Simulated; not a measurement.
Question: The mean radii <r> (bohr) of the occupied orbitals of an atom or ion are listed with their occupations. All-electron calculation, non-relativistic Kohn-Sham, LDA (Slater exchange, Perdew-Wang correlation), spin-polarised, spherical densities, point nucleus. Program: a radial shooting solver on a logarithmic mesh with Libxc functionals.

| orbital | occ. | <r> |
|---|---|---|
| 1s | 2 | 0.01700 |
| 2s | 2 | 0.07125 |
| 2p | 6 | 0.06010 |
| 3s | 2 | 0.1780 |
| 3p | 6 | 0.1689 |
| 3d | 10 | 0.1465 |
| 4s | 2 | 0.3826 |
| 4p | 6 | 0.3828 |
| 4d | 10 | 0.3807 |
| 4f | 14 | 0.3720 |
| 5s | 2 | 0.8023 |
| 5p | 6 | 0.8410 |
| 5d | 10 | 0.9510 |
| 6s | 2 | 1.773 |
| 6p | 6 | 1.975 |

Name the element and its charge. Open shells, if any, are filled with parallel spins first.

Answer: Z = 89, actinium, charge +3: Ac3+ in [Rn]. The 1s radius gives Z: for a bare nucleus <r> = 1.5/Z, 0.01685 bohr for Z = 89, and screening makes it slightly larger (0.01700 here). The occupations add up to 86, and the charge is Z minus that.

The calculation behind this took 0.42 s (wall time) on one thread (processor not recorded).
